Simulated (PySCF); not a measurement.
C2H5O (SMILES C[CH-]O), charge -1, singlet, at a GFN2-xTB geometry (in this run its highest filled SCF level lies above zero, so its values depend strongly on the basis, on diffuse functions most of all); MP2/STO-3G (PySCF).

This input is right and runs as meant.

PySCF was given this input:
```python
from pyscf import gto, scf, mp

mol = gto.Mole()
mol.atom = '''
    C     1.11701280   -0.45538201    0.16584940
    C     0.08054857    0.68537464    0.06351505
    O    -1.26679294    0.00053142   -0.21741353
    H    -1.54067912   -0.29799928    0.65522787
    H     0.27418481    1.16455386   -0.94448532
    H     2.12245125   -0.01877928    0.23543440
    H     0.95379974   -1.03911597    1.08571755
    H     1.13921864   -1.19286638   -0.66877288
'''
mol.basis = 'sto-3g'
mol.charge = -1
mol.verbose = 4
mol.build()

mf = scf.RHF(mol)
mf.kernel()

pt = mp.MP2(mf)
pt.kernel()
print('E(MP2) = %.10f' % pt.e_tot)
```

It converges to -151.40335 Eh.

Edit:
```diff
 mol.charge = -1
+mol.max_memory = 4
 mol.build()
```

Problem. What does the program do after this edit?

Solution. max_memory was typed in GB, but PySCF reads MB. The program accepts it and gives the same energy as the correct input, -151.40335 Eh, so here the slip does no harm.

Edit:
```diff
 mol.basis = 'sto-3g'
-mol.charge = -1
 mol.build()
```

Problem. What does the program do after this edit?

Solution. The charge was left out. The program stops before any SCF cycle: `RuntimeError: Electron number 25 and spin 0 are not consistent`.

Edit:
```diff
+O    -1.26679294    0.00053142   -0.21741353
```

Problem. What happens when this is run?

Solution. The line of atom 3 was pasted twice. The program stops before any SCF cycle: `RuntimeError: Ill geometry`.

Edit:
```diff
-    H     1.13921864   -1.19286638   -0.66877288
 '''
```

Problem. What happens when this is run?

Solution. The line of atom 8 (H) was lost. The program stops before any SCF cycle: `RuntimeError: Electron number 25 and spin 0 are not consistent`.
